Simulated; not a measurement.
## Group exchange: C4H10S + C4H7NO → C3H8S + C5H9NO

Species: C4H10S (methyl propyl sulfide) `CCCSC`, singlet; C4H7NO (2-pyrrolidinone) `O=C1CCCN1`, singlet; C3H8S `CCCS`, singlet; C5H9NO (N-methylpyrrolidone (NMP)) `CN1CCCC1=O`, singlet. The partners trade CH3 for H: S–CH3 and N–H bonds give way to S–H and N–CH3.

Shapes, held fixed at every level: PBE0-D4/def2-TZVP. Flexible molecules stand in one conformer, not always the lowest. Programs: an electronic-structure code. Electronic energies: no zero-point or thermal term.

```tsv
level	kind	ΔE (kJ/mol)	less CCSD(T)/CBS estimate
HF/def2-TZVPP	Hartree–Fock	+4.2	-1.6
B3LYP-D4/def2-TZVPP	global hybrid	+4.2	-1.6
PBE0-D4/def2-TZVPP	global hybrid	+6.1	+0.3
wB97M-V/def2-TZVPP	range-separated hybrid	+6.6	+0.8
MP2/def2-TZVPP	perturbation theory	+4.4	-1.4
CCSD(T)/def2-TZVPP	coupled cluster or CI	+2.1	-3.7
CCSD/def2-TZVPP	coupled cluster or CI	+2.3	-3.5
CCSD(T)/CBS estimate	coupled cluster or CI	+5.8	0.0
```

The highest level, CCSD(T)/CBS estimate, gives ΔE = +5.8 kJ/mol; the levels span +2.1 to +6.6. The column of differences is taken from that level and isn't an error. No measured value is set beside it here. The CBS estimate extrapolates MP2 from def2-TZVPP and def2-QZVPP and adds CCSD(T) − MP2 in the triple-zeta set, cores frozen.

Timing: 20 of the runs behind this (inputs of 12 to 16 atoms) took 2.4 s to 6.4 min of wall time each (median 12 s), on 1 to 4 threads of various AMD EPYC, Arm Neoverse and Intel Xeon processors, plus one NVIDIA H100 GPU for 5 of the runs. The hosts and some GPUs were shared, so the times are rough. The program was a development build.
